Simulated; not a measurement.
Computed with an electronic-structure code on PBE0-D4/def2-TZVP structures; ΔE is electronic, products minus reactants. CCSD(T)/CBS is the MP2 limit (def2-TZVPP, def2-QZVPP) plus CCSD(T) − MP2 in def2-TZVPP, frozen cores. DFT in def2-TZVPP. HSE06 is defined as in plane-wave codes. One conformer a species, not always the lowest.

Reaction (formal exchange of groups at a B–O bond): `CCOB(F)Cl` + `C=CC` → `C=C(C)B(F)Cl` + `CCO`

| level | ΔE (kJ/mol) | difference from CCSD(T)/CBS |
| --- | --- | --- |
| PBE0-D4 | 113.3 | -2.7 |
| HSE06-D4 | 113.2 | -2.8 |
| BHLYP-D4 | 123.2 | 7.2 |
| ωB97M-V | 118.1 | 2.1 |
| r2SCAN | 117.4 | 1.4 |
| r2SCANh | 118.0 | 2.0 |
| LC-ωPBE | 118.4 | 2.4 |
| RPA@PBE/def2-TZVPP | 113.8 | -2.2 |
| HF/def2-SVP | 134.8 | 18.8 |
| CCSD/CBS(def2) | 118.2 | 2.2 |
| CCSD(T)/CBS | 116.0 | 0 |

(1) What do rigid-rotor, harmonic-oscillator terms from PBE0-D4/def2-TZVP frequencies (298.15 K, 1 bar) make of the CCSD(T)/CBS value? (Estimate.)

Largest T1 diagnostic among the species: 0.012.

## Answers

(1) Computed: ΔZPE = -1.4 kJ/mol, ΔH = +115.2 kJ/mol, ΔS = 3 J/(mol·K), ΔG = +114.4 kJ/mol.

From BLYP to BHLYP (50 % exact exchange), in def2-TZVPP and without D4, ΔE moves by +6.0 kJ/mol. In def2-TZVPP, CCSD(T) changes the Hartree–Fock value by −12.5 kJ/mol (the triples alone add −2.2 kJ/mol) and MP2 changes it by −13.5 kJ/mol.

CCSD(T)/CBS has its own doubt, a few kJ/mol and more with outer-core shells, so smaller differences from it don't rank the levels.

Wall-clock times of runs on species here (9 to 11 atoms): PBE0-D4/def2-TZVPP single point (4 runs), 1.2 to 2.8 s each; CCSD(T)/def2-SVP single point (4 runs), 0.85 to 9.5 s each; MP2/def2-QZVPP single point (4 runs), 7.5 to 23 s each; PBE0-D4/def2-TZVP vibrational analysis (4 runs), 38 s to 3.8 min each. They ran on 2 to 4 threads of AMD EPYC 7B13 or AMD EPYC 9R45 (where recorded). Some hosts were shared with other jobs. The program was a development build.
